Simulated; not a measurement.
A nudged elastic band was laid between two geometries of C2H6B2O (11 atoms, charge 0, multiplicity 1).

All numbers below come from RKS PBE-D4/6-31G*.

| Item | Value |
| --- | --- |
| movable images | 9 |
| climbing image | yes |
| spring | 5.0 eV/Å² |
| optimiser | quadratic models (default) |
| start path | IDPP |
| force threshold | 0.05 eV/Å |
| iteration limit | 52 |
| end points | relaxed |

First end point:

```xyz
11
Properties=species:S:1:pos:R:3
B -1.485 -0.050 -0.021
C 0.034 -0.107 0.265
C 0.440 -0.568 1.484
B 1.127 0.338 -0.777
O 0.797 0.810 -2.013
H -1.917 0.352 -1.084
H -2.290 -0.404 0.807
H 1.503 -0.636 1.758
H -0.275 -0.893 2.254
H 2.311 0.284 -0.533
H -0.180 0.818 -2.121
```

Last end point:

```xyz
11
Properties=species:S:1:pos:R:3
B -1.484 -0.051 -0.021
C 0.034 -0.108 0.265
C 0.439 -0.567 1.485
B 1.127 0.338 -0.777
O 0.796 0.810 -2.013
H -2.290 -0.404 0.806
H -1.917 0.351 -1.084
H 1.503 -0.635 1.760
H -0.275 -0.892 2.254
H 2.312 0.283 -0.534
H -0.181 0.818 -2.121
```

Question: What changes between the two ends?

Answer: No bond is made or broken. The dihedral H7–B1–C2–C3 goes from 0 to 180°. The two ends are copies of one structure, up to a mirror image or an exchange of like atoms.

Question: Give the energies along the band, and the barrier.

Answer: The forces met the threshold. The highest image is number 5 of 0 to 10, 6.7 kcal/mol above the ends, which have the same energy within 2 meV. A vibrational analysis at the climbing image gives one clearly imaginary mode, 270i cm⁻¹: a first-order saddle point.

```tsv
image	path coordinate (Å)	energy (kcal/mol)	dihedral H7–B1–C2–C3 (°)
0	0.00	0.0	0
1	0.46	0.4	-21
2	0.92	2.0	-40
3	1.38	4.2	-58
4	1.84	6.0	-76
5	2.30	6.7	-94
6	2.75	6.0	-111
7	3.21	4.2	-126
8	3.67	2.0	-142
9	4.12	0.4	-159
10	4.58	0.0	180
```

Question: What is the geometry of the highest image?

Answer: 
```xyz
11
Properties=species:S:1:pos:R:3
B -1.530 0.052 -0.035
C -0.043 0.040 0.352
C 0.470 0.185 1.603
B 1.057 -0.156 -0.765
O 0.837 -0.306 -2.108
H -2.082 1.074 -0.377
H -2.162 -0.976 -0.123
H 1.553 0.159 1.775
H -0.151 0.334 2.496
H 2.221 -0.180 -0.437
H -0.105 -0.283 -2.363
```

Question: What are the harmonic wavenumbers there?

Answer: 270i, 75, 138, 286, 308, 443, 570, 690, 746, 868, 881, 946, 949, 988, 1036, 1147, 1172, 1233, 1331, 1449, 1607, 2527, 2569, 2595, 3063, 3141, 3656 cm⁻¹.

The run took 4.7 min on 1 thread of Arm Neoverse V1, with other jobs on the host, peak memory 0.12 GiB.
